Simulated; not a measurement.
The einsteinium ion Es+ inside a hard spherical wall (all orbitals vanish at R), configuration held at [Rn] 5f11 7s1 and not refilled when levels cross. All-electron calculation, scalar-relativistic Kohn-Sham, PBE, spin-polarised, spherical densities, finite nucleus; open shells are filled with parallel spins first (spin-orbit coupling, left out, can overturn this in heavy ions); Fermi nuclear charge, rms radius 5.85 fm (estimated from 0.836 A^(1/3) + 0.57 fm). Program: a radial shooting solver on a logarithmic mesh with Libxc functionals. Eigenvalues in eV for spin up, with the zero of energy where the potential of the charges vanishes at infinity; a dash marks a level that is unbound or too diffuse for the functional's potential to be trusted. A positive occupied level is held by the wall or, in an anion where self-interaction has pushed it up, behind a barrier. The pressure on the wall is -dE/dV.

R (bohr) = free: E (hartree) -33794.3340; kinetic (hartree) 41066.318; e(6s) -65.375; e(6p) -31.825; e(5f) -12.029; e(7s) -9.823; e(6d, empty) -6.724; e(7p, empty) -5.404; pressure (GPa) 0
R (bohr) = 20: E (hartree) -33794.3340; kinetic (hartree) 41066.318; e(6s) -65.375; e(6p) -31.825; e(5f) -12.029; e(7s) -9.823; e(6d, empty) -6.724; e(7p, empty) -5.404; pressure (GPa) < 0.0001
R (bohr) = 12: E (hartree) -33794.3340; kinetic (hartree) 41066.318; e(6s) -65.374; e(6p) -31.824; e(5f) -12.028; e(7s) -9.823; e(6d, empty) -6.723; e(7p, empty) -5.389; pressure (GPa) 0.000214
R (bohr) = 10: E (hartree) -33794.3338; kinetic (hartree) 41066.321; e(6s) -65.364; e(6p) -31.814; e(5f) -12.018; e(7s) -9.813; e(6d, empty) -6.710; e(7p, empty) -5.304; pressure (GPa) 0.00523
R (bohr) = 8: E (hartree) -33794.3316; kinetic (hartree) 41066.344; e(6s) -65.274; e(6p) -31.727; e(5f) -11.929; e(7s) -9.705; e(6d, empty) -6.598; e(7p, empty) -4.828; pressure (GPa) 0.111
R (bohr) = 7: E (hartree) -33794.3257; kinetic (hartree) 41066.393; e(6s) -65.112; e(6p) -31.573; e(5f) -11.770; e(7s) -9.464; e(6d, empty) -6.388; e(7p, empty) -4.077; pressure (GPa) 0.491
R (bohr) = 6: E (hartree) -33794.3058; kinetic (hartree) 41066.524; e(6s) -64.751; e(6p) -31.236; e(5f) -11.410; e(7s) -8.775; e(6d, empty) -5.875; e(7p, empty) -2.352; pressure (GPa) 2.22
R (bohr) = 5: E (hartree) -33794.2373; kinetic (hartree) 41066.904; e(6s) -63.931; e(6p) -30.490; e(5f) -10.575; e(7s) -6.752; e(6d, empty) -4.583; e(7p, empty) 1.853; pressure (GPa) 11.5
R (bohr) = 2: E (hartree) -33776.3994; kinetic (hartree) 41142.359; e(6s) -11.764; e(6p) 33.419; e(5f) 45.103; e(7s) 176.79; e(6d, empty) 91.491; e(7p, empty) 237.08; pressure (GPa) 26400

Timing: 9 timed runs behind this took 0.26 to 0.33 s of wall time each (median 0.31 s), on one thread (processor not recorded).
